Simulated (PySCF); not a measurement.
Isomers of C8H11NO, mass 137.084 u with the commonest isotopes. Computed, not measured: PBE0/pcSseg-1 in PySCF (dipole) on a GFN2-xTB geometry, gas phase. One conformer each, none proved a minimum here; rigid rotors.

Question: Order these by rotational constant B, largest first.
A. `[CH3:1][CH2:2][CH2:3][c:4]1[cH:5][cH:6][n+:7]([O-:8])[cH:9][cH:10]1` with C1–C2–C3–C4 180°, C2–C3–C4–C5 89°
B. `[CH3:1][C:2]1=[CH:3][CH2:4][CH:5]=[C:6]([C:7]([NH2:8])=[O:9])[CH2:10]1` with C5–C6–C7–N8 176°, C6–C7–N8–H -5° and -178°
C. `[CH:1]#[C:2][CH2:3][C:4](=[O:5])[NH:6][C@H:7]([CH3:8])[CH:9]=[CH2:10]` with C2–C3–C4–O5 -149°, C3–C4–N6–C7 180°, C4–N6–C7–C8 -117°, N6–C7–C9–C10 129°

Answer: B (921.5 MHz), C (817.7 MHz), A (627.1 MHz).

Question: Order these by rotational constant A, largest first.
A. `[CH3:1][C:2]1=[CH:3][CH2:4][CH:5]=[C:6]([C:7]([NH2:8])=[O:9])[CH2:10]1` with C5–C6–C7–N8 176°, C6–C7–N8–H -5° and -178°
B. `[CH3:1][CH2:2][CH2:3][c:4]1[cH:5][cH:6][n+:7]([O-:8])[cH:9][cH:10]1` with C1–C2–C3–C4 180°, C2–C3–C4–C5 89°
C. `[CH:1]#[C:2][CH2:3][C:4](=[O:5])[NH:6][C@H:7]([CH3:8])[CH:9]=[CH2:10]` with C2–C3–C4–O5 -149°, C3–C4–N6–C7 180°, C4–N6–C7–C8 -117°, N6–C7–C9–C10 129°

Answer: B (4355 MHz), A (2435 MHz), C (1889 MHz).

Question: Order these by out-of-plane moment Σ m c² = (Ia + Ib − Ic)/2, largest first.
A. `[CH3:1][C:2]1=[CH:3][CH2:4][CH:5]=[C:6]([C:7]([NH2:8])=[O:9])[CH2:10]1` with C5–C6–C7–N8 176°, C6–C7–N8–H -5° and -178°
B. `[CH:1]#[C:2][CH2:3][C:4](=[O:5])[NH:6][C@H:7]([CH3:8])[CH:9]=[CH2:10]` with C2–C3–C4–O5 -149°, C3–C4–N6–C7 180°, C4–N6–C7–C8 -117°, N6–C7–C9–C10 129°
C. `[CH3:1][CH2:2][CH2:3][c:4]1[cH:5][cH:6][n+:7]([O-:8])[cH:9][cH:10]1` with C1–C2–C3–C4 180°, C2–C3–C4–C5 89°

Answer: B (62.86 u·Å²), C (27.62 u·Å²), A (5.49 u·Å²).

```csv
SMILES,point group,Ia (u·Å²),Ib (u·Å²),Ic (u·Å²),κ,μa (D),μb (D),μc (D)
CCCc1cc[n+]([O-])cc1,Cs,116.04,805.91,866.71,-0.98,4.64,0.00,0.70
C#CCC(=O)N[C@H](C)C=C,C1,267.58,618.01,759.87,-0.75,0.51,2.62,1.82
CC1=CCC=C(C(N)=O)C1,C1,207.54,548.46,745.03,-0.72,2.69,2.69,0.58
```

Cost: 3 timed runs behind this (PBE0/pcSseg-1 NMR shielding; inputs of 21 atoms) took 46 to 92 s of wall time each, on one thread of Arm Neoverse N1 or Arm Neoverse V1 (where recorded). Some hosts were shared with other jobs.
